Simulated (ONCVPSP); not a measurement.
**Building the ONCV potential for Pu (PBE, scalar-relativistic).**

Input for ONCVPSP 4.0.1:

```
# ATOM AND REFERENCE CONFIGURATION
# atsym  z   nc   nv     iexc    psfile
  Pu 94.00   13    4        4      upf
#
#   n    l    f
    1    0    2.00
    2    0    2.00
    2    1    6.00
    3    0    2.00
    3    1    6.00
    3    2   10.00
    4    0    2.00
    4    1    6.00
    4    2   10.00
    4    3   14.00
    5    0    2.00
    5    1    6.00
    5    2   10.00
    5    3    6.00
    6    0    2.00
    6    1    6.00
    7    0    2.00
#
# PSEUDOPOTENTIAL AND OPTIMIZATION
# lmax
    3
#
#   l,   rc,      ep,       ncon, nbas, qcut
    0    2.10    0.00    4    7    4.40
    1    1.85    0.00    3    5    4.30
    2    2.30    0.11    4    7    3.50
    3    1.85    0.00    5   10    8.50
#
# LOCAL POTENTIAL
# lloc, lpopt,  rc(5),   dvloc0
    4    5    1.55    6.00
#
# VANDERBILT-KLEINMAN-BYLANDER PROJECTORs
# l, nproj, debl
    0    2    3.40
    1    1    4.00
    2    2    3.60
    3    2    4.00
#
# MODEL CORE CHARGE
# icmod, fcfact, rcfact
    0    0.00    0.00
#
# LOG DERIVATIVE ANALYSIS
# epsh1, epsh2, depsh
   -3.00    5.00    0.02
#
# OUTPUT GRID
# rlmax, drl
    6.00    0.01
#
# TEST CONFIGURATIONS
# ncnf
    4
# nvcnf
#   n    l    f
    4
    5    3    6.00
    6    0    2.00
    6    1    6.00
    7    0    1.00
#
    4
    5    3    6.00
    6    0    2.00
    6    1    6.00
    7    0    0.00
#
    4
    5    3    5.00
    6    0    2.00
    6    1    6.00
    7    0    0.00
#
    5
    5    3    6.00
    6    0    2.00
    6    1    6.00
    7    0    0.00
    6    2    1.00
#
```

Command:

```bash
oncvpsp.x < Pu.dat > Pu.out
```

Resulting log (shortened: citation, most of the input echo, consistency checks and plot data are left out):

```
ONCVPSP  (Optimized Norm-Conservinng Vanderbilt PSeudopotential)
scalar-relativistic version 4.0.1

#   n    l    f        energy (Ha)
    1    0    2.00    -4.4985009E+03
    2    0    2.00    -8.4799848E+02
    2    1    6.00    -6.9838958E+02
    3    0    2.00    -2.1554321E+02
    3    1    6.00    -1.7426227E+02
    3    2   10.00    -1.3980678E+02
    4    0    2.00    -5.5572438E+01
    4    1    6.00    -4.2110240E+01
    4    2   10.00    -2.9025507E+01
    4    3   14.00    -1.5305102E+01
    5    0    2.00    -1.2397600E+01
    5    1    6.00    -8.1951349E+00
    5    2   10.00    -3.8944468E+00
    5    3    6.00    -7.2479263E-02
    6    0    2.00    -1.8012602E+00
    6    1    6.00    -8.2249646E-01
    7    0    2.00    -1.4156597E-01

Reference configufation results
  iterations    33
  all-electron total energy (Ha)   -2.95710494D+04

Begin loop to  construct optimized pseudo wave functions
and semi-local pseudopoentials for all angular momenta

Calculating optimized projector #   1

 for l=   0

    Fraction of norm inside rc  0.925214
    Optimizing pswf for qcut=   4.41 a_B^-1,  ecut=   9.70 Ha
    Residual kinetic energy error=  8.71D-04 Ha

    Energy error per electron        Cutoff
         Ha          eV             Ha
         0.01000     0.27211        6.91
         0.00100     0.02721        9.67
         0.00010     0.00272       25.67
         0.00001     0.00027       32.38

Calculating optimized projector #   2

 for l=   0

    Fraction of norm inside rc  0.049161
    Optimizing pswf for qcut=   4.41 a_B^-1,  ecut=   9.70 Ha
    Residual kinetic energy error=  4.38D-04 Ha

    Energy error per electron        Cutoff
         Ha          eV             Ha
         0.01000     0.27211        4.99
         0.00100     0.02721        8.70
         0.00010     0.00272       16.42
         0.00001     0.00027       32.47

Calculating optimized projector #   1

 for l=   1

    Fraction of norm inside rc  0.594747
    Optimizing pswf for qcut=   4.30 a_B^-1,  ecut=   9.25 Ha
    Residual kinetic energy error=  4.32D-03 Ha

    Energy error per electron        Cutoff
         Ha          eV             Ha
         0.01000     0.27211        7.19
         0.00100     0.02721       18.29
         0.00010     0.00272       32.74
         0.00001     0.00027       67.64

WARNING wellstate: moderately localized bound state found for n= 6 l=  2
WARNING scattering state with energy  0.05000000
WARNING will be used for the first projector

   Wellstate for l =  2  n =  6
     eigenvalue =   0.0500
     asymptotic potential =   0.5500
     half-point radius =  3.7087

   Wellstate for l =  2  n =  9
     eigenvalue =   3.6500
     asymptotic potential =   4.1500
     half-point radius =  4.3763

Calculating optimized projector #   1

 for l=   2

    Fraction of norm inside rc  0.443432
    Optimizing pswf for qcut=   3.50 a_B^-1,  ecut=   6.13 Ha
    Residual kinetic energy error=  2.58D-04 Ha

    Energy error per electron        Cutoff
         Ha          eV             Ha
         0.01000     0.27211        3.75
         0.00100     0.02721        5.25
         0.00010     0.00272       11.40
         0.00001     0.00027       29.39

Calculating optimized projector #   2

 for l=   2

    Fraction of norm inside rc  0.120659
    Optimizing pswf for qcut=   3.50 a_B^-1,  ecut=   6.13 Ha
    Residual kinetic energy error=  3.24D-02 Ha

    Energy error per electron        Cutoff
         Ha          eV             Ha
         0.01000     0.27211        7.26
         0.00100     0.02721       11.36
         0.00010     0.00272       34.09
         0.00001     0.00027       41.83

   Wellstate for l =  3  n =  7
     eigenvalue =   3.9275
     asymptotic potential =   4.4275
     half-point radius =  2.8831

Calculating optimized projector #   1

 for l=   3

    Fraction of norm inside rc  0.785185
    Optimizing pswf for qcut=   8.51 a_B^-1,  ecut=  36.21 Ha
    Residual kinetic energy error=  1.88D-04 Ha

    Energy error per electron        Cutoff
         Ha          eV             Ha
         0.01000     0.27211       28.48
         0.00100     0.02721       33.17
         0.00010     0.00272       46.27
         0.00001     0.00027      119.87

Calculating optimized projector #   2

 for l=   3

    Fraction of norm inside rc  0.250832
    Optimizing pswf for qcut=   8.51 a_B^-1,  ecut=  36.21 Ha
    Residual kinetic energy error=  2.34D-03 Ha

    Energy error per electron        Cutoff
         Ha          eV             Ha
         0.01000     0.27211       32.76
         0.00100     0.02721       46.88
         0.00010     0.00272      137.16
         0.00001     0.00027      154.46

Construct Vanderbilt / Kleinmman-Bylander projectors

B matrix Hermiticity error, ll=   0
   1   2    1.6099E-04

  Orthonormal projector coefficients  5.2136E+00  1.3346E+00

B matrix Hermiticity error, ll=   2
   1   2    2.4466E-04

  Orthonormal projector coefficients  2.5807E+00  7.6384E-01

B matrix Hermiticity error, ll=   3
   1   2   -6.7631E-04

  Orthonormal projector coefficients -9.5203E+00 -3.2312E+00

Pseudoatom total energy  -70.775956

Diagnostic tests using Vanderbilt-Kleinman-Bylander pseudopotentials
  1 or more projectors used as specified by nproj input data

   l    rcore       rmatch      e in        delta e   norm test  slope test

   0   2.1110115   2.1751064  -1.8012602   0.0000009   1.0001453   1.0001425
   0   2.1110115   2.1751064  -0.1415660   0.0000021   1.0000367   1.0000306

   1   1.8506957   1.9068869  -0.8224965   0.0000525   1.0000010   1.0001391

   2   2.3091934   2.3793055   0.0500000   0.0000026   1.0000746   1.0000746
   2   2.3091934   2.3793055   3.6500000   0.0000853   1.0002672   1.0002672

   3   1.8506957   1.9068869  -0.0724793   0.0000007   1.0001530   1.0001488
   3   1.8506957   1.9068869   3.9275207   0.0000871   1.0002041   1.0002041

 Testing for bound ghosts
   n   l    E NL Schr. Eq   E Basis Diag.   E Cutoff

   1   0       -1.801259       -1.801230     42.69
   2   0       -0.141564       -0.102294     42.69

   2   1       -0.822444       -0.821105     16.19

   3   2       -0.048381       -0.032859     48.21

   4   3       -0.072479       -0.070746    178.41

 Testing for highly-localized positive-energy ghosts
       l    <radius>/rc     E Basis Diag.   E Cutoff

       0        0.967648        4.963250     42.69  WARNING - GHOST(+)

Test configuration 0

   n   l     f        eae           eps        diff
   1   0  2.0000-4498.50086023
   2   0  2.0000 -847.99848020
   2   1  6.0000 -698.38958404
   3   0  2.0000 -215.54320970
   3   1  6.0000 -174.26227361
   3   2 10.0000 -139.80677946
   4   0  2.0000  -55.57243803
   4   1  6.0000  -42.11024041
   4   2 10.0000  -29.02550677
   4   3 14.0000  -15.30510162
   5   0  2.0000  -12.39759996
   5   1  6.0000   -8.19513492
   5   2 10.0000   -3.89444682
   5   3  6.0000   -0.07247926   -0.07247852    7.42D-07
   6   0  2.0000   -1.80126021   -1.80125930    9.14D-07
   6   1  6.0000   -0.82249646   -0.82244393    5.25D-05
   7   0  2.0000   -0.14156597   -0.14156389    2.08D-06

    Total energies and differences
      AE_ref= -2.95710494D+04  AE_tst= -2.95710494D+04  dif=  0.00D+00
      PS_ref= -7.07759563D+01  PS_tst= -7.07759563D+01  dif=  9.95D-14
      PSP excitation error= -9.95D-14

Test configuration 1

   n   l     f        eae           eps        diff
   1   0  2.0000-4498.72665127
   2   0  2.0000 -848.22317942
   2   1  6.0000 -698.61432638
   3   0  2.0000 -215.76691141
   3   1  6.0000 -174.48597504
   3   2 10.0000 -140.03051550
   4   0  2.0000  -55.79629313
   4   1  6.0000  -42.33411822
   4   2 10.0000  -29.24937385
   4   3 14.0000  -15.52886359
   5   0  2.0000  -12.62154630
   5   1  6.0000   -8.41932795
   5   2 10.0000   -4.11916589
   5   3  6.0000   -0.29809172   -0.29841849   -3.27D-04
   6   0  2.0000   -2.02932228   -2.02900281    3.19D-04
   6   1  6.0000   -1.05081741   -1.05057144    2.46D-04
   7   0  1.0000   -0.32805186   -0.32798689    6.50D-05

    Total energies and differences
      AE_ref= -2.95710494D+04  AE_tst= -2.95708168D+04  dif=  2.33D-01
      PS_ref= -7.07759563D+01  PS_tst= -7.05432389D+01  dif=  2.33D-01
      PSP excitation error= -1.31D-04

Test configuration 2

   n   l     f        eae           eps        diff
   1   0  2.0000-4498.98992567
   2   0  2.0000 -848.48494172
   2   1  6.0000 -698.87613484
   3   0  2.0000 -216.02736549
   3   1  6.0000 -174.74642569
   3   2 10.0000 -140.29101199
   4   0  2.0000  -56.05690746
   4   1  6.0000  -42.59475092
   4   2 10.0000  -29.50998567
   4   3 14.0000  -15.78934071
   5   0  2.0000  -12.88213240
   5   1  6.0000   -8.68016265
   5   2 10.0000   -4.38052676
   5   3  6.0000   -0.55909004   -0.55986909   -7.79D-04
   6   0  2.0000   -2.29366291   -2.29302909    6.34D-04
   6   1  6.0000   -1.31333919   -1.31281207    5.27D-04

    Total energies and differences
      AE_ref= -2.95710494D+04  AE_tst= -2.95703861D+04  dif=  6.63D-01
      PS_ref= -7.07759563D+01  PS_tst= -7.01123557D+01  dif=  6.64D-01
      PSP excitation error= -3.17D-04

Test configuration 3

psatom: WARNING lschvkbb convergence error n,l,iter=   4   3   3
ea(ii),et,emin,emax -7.247852E-02 -7.972637E-02 -7.972637E-02 -7.972637E-02
run_config: WARNING for fully non-local PS atom, stg. 1
 WARNING no output for configuration 4

Test configuration 4

   n   l     f        eae           eps        diff
   1   0  2.0000-4498.69194749
   2   0  2.0000 -848.18698640
   2   1  6.0000 -698.57810994
   3   0  2.0000 -215.73163551
   3   1  6.0000 -174.45070956
   3   2 10.0000 -139.99506224
   4   0  2.0000  -55.76104095
   4   1  6.0000  -42.29882196
   4   2 10.0000  -29.21402693
   4   3 14.0000  -15.49361722
   5   0  2.0000  -12.58595240
   5   1  6.0000   -8.38339258
   5   2 10.0000   -4.08224118
   5   3  6.0000   -0.26069751   -0.26156328   -8.66D-04
   6   0  2.0000   -1.98912840   -1.99025769   -1.13D-03
   6   1  6.0000   -1.01345170   -1.01311518    3.37D-04
   6   2  1.0000   -0.22556022   -0.22517177    3.88D-04

    Total energies and differences
      AE_ref= -2.95710494D+04  AE_tst= -2.95707360D+04  dif=  3.13D-01
      PS_ref= -7.07759563D+01  PS_tst= -7.04621162D+01  dif=  3.14D-01
      PSP excitation error= -4.58D-04
```

The run took about 4.9 s on one core of a shared server CPU.
